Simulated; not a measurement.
The numbers below are computed, except where a source is named.
Task: These are the eigenvalues of the occupied orbitals of an atom or ion with whole-number occupations (eV). Code: a radial shooting solver on a logarithmic mesh with Libxc functionals. Model: scalar-relativistic Kohn-Sham, r2SCAN, spin-polarised, spherical densities, finite nucleus; meta-GGA in the generalised Kohn-Sham scheme; Fermi nuclear charge, rms radius of each element as measured or else 0.836 A^(1/3) + 0.57 fm.

orbital  eigenvalue
1s up     -107129.2
1s down   -107129.2
2s up     -19825.31
2s down   -19825.31
2p up     -16656.58
2p down   -16656.58
3s up     -4969.667
3s down   -4969.664
3p up     -4078.810
3p down   -4078.806
3d up     -3262.481
3d down   -3262.477
4s up     -1254.840
4s down   -1254.831
4p up     -962.3295
4p down   -962.3211
4d up     -652.2596
4d down   -652.2500
4f up     -319.2471
4f down   -319.2368
5s up     -282.2587
5s down   -282.2380
5p up     -194.1206
5p down   -194.1050
5d up      -97.1080
5d down    -97.0787
6s up      -56.7620
6s down    -56.6803
6p up      -35.5440
6p down    -35.5098
7p up      -11.1081

Which element is it, and in what charge state? The configuration may be excited. Open shells, if any, are filled with parallel spins first.

Result: Z = 89, actinium, charge +2: Ac2+ in [Rn] 7p1. The list shows which subshells hold electrons but not how many an open one holds; the 1s level, -3936.9 hartree, gives Z - s = 88.7 by -(Z - s)^2/2, which with screening and relativity narrows Z to a few neighbours, and the depths of the outer levels then fix element, charge and occupations together.

Cost: the calculation behind this took 0.37 s (wall time) on one thread (processor not recorded).
